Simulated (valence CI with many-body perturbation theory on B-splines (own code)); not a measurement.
Values are calculated unless marked as measured or tabulated.
**Hyperfine factors and g values of Fm66+**

Method: relativistic CI+MBPT: six valence electrons over a frozen Dirac-Fock core [Ar] 3d10, a basis of 9 s, 9 p, 8 d, 6 f, 3 g, 1 h functions for each j, with the one-electron correlation potential Σ1, the two-electron term Σ2, the three-electron term Σ3, Breit, model QED; selected CI, second order for the rest, scaled by the run's own slope (own B-spline code, finite nucleus).

The last digits are not significant, and no measured levels were compared; by estimate large intervals hold to a few tenths of a per cent, small ones and those within an open d or f shell to about a per cent. Among the levels kept, up to 690 cm⁻¹ of a level comes from second order outside the variational space, and about a tenth of that is noise between levels of different J, which matters for small intervals.

A/g_I is the dipole constant over the nuclear g factor μ/I (μ in nuclear magnetons, uniformly magnetised nucleus), B/Q the quadrupole constant per barn. Both hold the static response of the core; the bare values leave it out. Large factors of s and p1/2 electrons are usually good to 5 to 10 %; those of open d and f shells near neutrality can be off by tens of per cent, and small factors of p3/2, d and f electrons come from cancelling terms and can be off by a factor of two or in sign, in half-filled shells by more. B is blank for J = 1/2, where it vanishes, and for nearly pure S terms. Energies count from the lowest level. Levels with J = 0 are left out.

Levels are named by their leading jj configuration (3d3/2^4 stands for four electrons in 3d with j = 3/2), which in mixed levels can hold well under half, so a name can repeat and another be missing. Letters in brackets count levels of one name in rising energy.

```csv
Level,E (eV),g,A/g_I (MHz),A/g_I bare,B/Q (MHz/b),B/Q bare
(4s^2 4p1/2^2 4p3/2^2) J=2,0.00,1.328,188000,181000,19500,19000
(4s^2 4p1/2^2 4p3/2 4d3/2) J=2,250.51,1.046,144000,141000,-4950,-4790
(4s^2 4p1/2^2 4p3/2 4d3/2) J=1,256.59,1.088,139000,136000,-194000,-190000
(4s^2 4p1/2^2 4p3/2 4d3/2) J=3,256.96,1.074,143000,139000,475000,465000
(4s^2 4p1/2^2 4p3/2 4d5/2) J=4,348.53,1.246,92200,90000,473000,463000
(4s^2 4p1/2^2 4p3/2 4d5/2) J=2,355.71,1.222,53600,53500,-275000,-269000
(4s^2 4p1/2^2 4p3/2 4d5/2) J=3,370.85,1.214,81000,79400,-35600,-34300
(4s^2 4p1/2^2 4p3/2 4d5/2) J=1,377.11,1.064,-80000,-73400,59900,58700
(4s^2 4p1/2 4p3/2^3) J=1,484.13,1.492,-609000,-598000,-211000,-206000
(4s^2 4p1/2 4p3/2^3) J=2,490.37,1.150,987000,962000,-441000,-430000
(4s^2 4p1/2^2 4d3/2^2) J=2,506.05,0.771,99500,100000,1360,1320
(4s^2 4p1/2^2 4d3/2 4d5/2) J=3,608.80,1.069,55400,56000,10400,10100
(4s^2 4p1/2^2 4d3/2 4d5/2) J=4,612.17,1.037,64200,64500,188000,185000
(4s^2 4p1/2^2 4d3/2 4d5/2) J=2,615.24,1.140,43000,43600,-49300,-48900
(4s^2 4p1/2^2 4d3/2 4d5/2) J=1,619.52,1.502,-7860,-7290,24700,24300
(4s^2 4p1/2^2 4p3/2 4f5/2) J=3,635.87,0.981,64200,63700,-89100,-88000
(4s^2 4p1/2^2 4p3/2 4f5/2) J=2,641.07,0.919,33200,34600,-271000,-265000
(4s^2 4p1/2^2 4p3/2 4f5/2) J=1,643.62,0.480,-110000,-101000,43600,42100
(4s^2 4p1/2^2 4p3/2 4f5/2) J=4,648.80,1.078,78000,77200,294000,286000
(4s 4p1/2^2 4p3/2^3) J=2,664.83,1.482,2280000,2220000,-411000,-401000
(4s^2 4p1/2^2 4p3/2 4f7/2) J=5,669.93,1.194,64200,63000,412000,399000
(4s^2 4p1/2^2 4p3/2 4f7/2) J=3,670.21,1.148,12600,14000,-330000,-325000
(4s^2 4p1/2^2 4p3/2 4f7/2) J=4,671.62,1.148,48800,48400,-74700,-75300
(4s^2 4p1/2^2 4p3/2 4f7/2) J=2,681.78,1.050,-70000,-64600,111000,106000
(4s 4p1/2^2 4p3/2^3) J=1,683.97,1.174,-1800000,-1750000,-177000,-173000
(4s^2 4p1/2^2 4d5/2^2) J=4,724.80,1.171,39500,39900,52300,51400
(4s^2 4p1/2 4p3/2^2 4d3/2) J=2 [a],727.51,1.029,505000,493000,-207000,-202000
(4s^2 4p1/2^2 4d5/2^2) J=2,727.62,1.184,33000,33800,-29700,-29400
(4s^2 4p1/2 4p3/2^2 4d3/2) J=1 [a],727.82,1.016,399000,389000,-50200,-49400
(4s^2 4p1/2 4p3/2^2 4d3/2) J=3 [a],733.53,1.063,472000,461000,16000,16100
(4s^2 4p1/2 4p3/2^2 4d3/2) J=4,738.72,1.042,555000,541000,75900,75300
(4s^2 4p1/2 4p3/2^2 4d3/2) J=2 [b],747.98,0.795,836000,818000,246000,241000
(4s^2 4p1/2 4p3/2^2 4d3/2) J=3 [b],760.47,1.165,-34200,-33900,42800,42200
(4s^2 4p1/2 4p3/2^2 4d3/2) J=2 [c],763.24,1.245,259000,251000,-14900,-15200
(4s^2 4p1/2 4p3/2^2 4d3/2) J=1 [b],766.02,1.533,630000,610000,37400,36700
```

The run behind this took 11 min of wall time on one thread of Intel Xeon at 2.3 GHz. The host was shared, so the time is rough.
